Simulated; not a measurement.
`C[Si](C)(N)Cl` → `[CH2]` (triplet) + `C[SiH](N)Cl` at 700 K and 1 bar (formal loss of a carbene).

Program: an electronic-structure code. Geometries: PBE0-D4/def2-TZVP. ΔE: electronic, gas phase. CCSD(T)/CBS is the MP2 limit (def2-TZVPP, def2-QZVPP) plus CCSD(T) − MP2 in def2-TZVPP, frozen cores. This one scheme is used for every species. Triplets are unrestricted, without spin–orbit coupling. Each species was taken in one conformer, which may not be the lowest.

```csv
species,CCSD(T)/CBS energy (Eh),H − E (kJ/mol),S (J/(mol·K))
`C[Si](C)(N)Cl`,-884.60739,361.5,508.8
`[CH2]` (triplet),-39.09499,70.4,226.8
`C[SiH](N)Cl`,-845.32705,266.9,442.1
```

H − E and S are ideal-gas, rigid-rotor, harmonic terms from PBE0-D4/def2-TZVP, for one conformer and one mirror image of each species, with the whole ground term of open shells counted as degenerate. 1 Eh = 2625.50 kJ/mol, R = 8.31446 J/(mol·K).

**Question.** By hand: ΔE, ΔH, ΔS and ΔG.

**Answer.** ΔE = (-39.09499) + (-845.32705) − (-884.60739) = 0.18535 Eh = 486.6 kJ/mol. Δ(H − E) = 70.4 + 266.9 − 361.5 = -24.2, so ΔH = 462.4 kJ/mol. ΔS = 226.8 + 442.1 − 508.8 = 160.1 J/(mol·K). ΔG = 462.4 − 700 × (160.1)/1000 = 350.3 kJ/mol.

**Question.** By hand: the equilibrium constant, and the temperature at which ΔG would vanish if ΔH and ΔS stayed fixed.

**Answer.** log₁₀ K = −ΔG/(RT ln 10) = -26.1. ΔG = 0 at ΔH/ΔS = 2888 K, far beyond where these terms or the molecules hold.

The number of gas molecules changes by +1, which sets the sign of ΔS. A doubt of 5 kJ/mol in ΔE shifts log₁₀ K by 0.4 here. Other conformers and mirror images would add mixing entropy, several J/(mol·K) or more a flexible species. A triplet takes part, so the spin changes. These are equilibria of isolated gas molecules and say nothing of rates. Largest T1 diagnostic: 0.011 (customary marks: 0.02 for closed shells, 0.045 for open ones).

Wall times of runs on species here (3 to 13 atoms): PBE0-D4/def2-TZVPP single point (3 runs), 0.5 to 4.5 s each on 2 to 4 threads; PBE0-D4/def2-TZVP vibrational analysis (3 runs), 1.9 s to 4.1 min each on 2 to 4 threads, plus one NVIDIA H100 GPU for one of the runs. They ran on AMD EPYC 7R13 or Arm Neoverse V1. The hosts and some GPUs were shared, and the program was a development build.
